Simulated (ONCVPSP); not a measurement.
## Be (Z = 4) ONCV: all-electron and pseudo phase curves

ONCVPSP 4.0.1 input, shortened (lines: element, Z, core and valence counts, functional; n l f; lmax; l rc ep ncon nbas qcut; lloc lpopt rc5 dvloc0; l nproj debl; icmod fcfact rcfact), Wu-Cohen, scalar-relativistic:

```
  Be 4.00    1    1  -118130      upf
    1    0    2.00
    2    0    2.00
    2
    0    2.30    0.00    3    8    3.20
    1    1.90    0.34    4    7    3.80
    2    1.85    0.35    4    8    5.10
    2    5    1.85    0.00
    0    1    2.60
    1    1    2.90
    2    0    0.50
    0    0.00    0.00
```

In the p channel the program set the typed energies aside and used 0.050 Ha.

The phase is arctan(r·R′/R) of the radial function R(r), unwrapped; energies in Ha, scanned from -2 to 5 Ha. A pole is an energy at which the radial function vanishes at the test radius. The pseudo phase is shifted by a multiple of π to meet the all-electron one at the reference energy, and phase errors are pseudo minus all-electron; the curves can meet again beyond the range given. Levels narrower than the energy grid can be missing from the lists of poles.

For each channel, where are the poles, and over which energies does the pseudopotential scatter like the atom?

```tsv
channel	radius (bohr)	reference energy (Ha)	poles, all-electron	poles, pseudo	unbroken range about the reference energy with phases within 0.05 rad	phase error 1 Ha above the reference energy (rad)
s	2.33	-0.20	0.62, 4.49	0.56, 2.65	below 0.8	-0.048
p	1.92	0.05	1.08	1.12	below 1.8	+0.010
d	1.88	0.35	3.44	3.50	the whole range	+0.002
```

Phases in the d channel:

```tsv
E (Ha)	all-electron	pseudo
-1.98	1.263	1.263
-1.80	1.249	1.249
-1.62	1.233	1.233
-1.44	1.214	1.215
-1.26	1.193	1.194
-1.08	1.169	1.169
-0.90	1.140	1.140
-0.72	1.105	1.105
-0.54	1.063	1.063
-0.36	1.010	1.011
-0.18	0.944	0.944
0.00	0.857	0.857
0.18	0.741	0.741
0.36	0.583	0.583
0.54	0.366	0.367
0.72	0.086	0.087
0.90	-0.233	-0.232
1.08	-0.536	-0.534
1.26	-0.780	-0.778
1.44	-0.963	-0.960
1.62	-1.096	-1.094
1.80	-1.196	-1.193
1.98	-1.272	-1.270
2.16	-1.333	-1.330
2.34	-1.382	-1.379
2.52	-1.423	-1.419
2.70	-1.458	-1.454
2.88	-1.490	-1.485
3.06	-1.518	-1.512
3.24	-1.543	-1.537
3.42	-1.568	-1.561
3.60	-1.592	-1.583
3.78	-1.615	-1.606
3.96	-1.640	-1.628
4.14	-1.665	-1.651
4.32	-1.693	-1.676
4.50	-1.725	-1.703
4.68	-1.762	-1.733
4.86	-1.808	-1.769
```

The ONCVPSP run behind this took 1.3 s of wall time on one thread (processor not recorded).
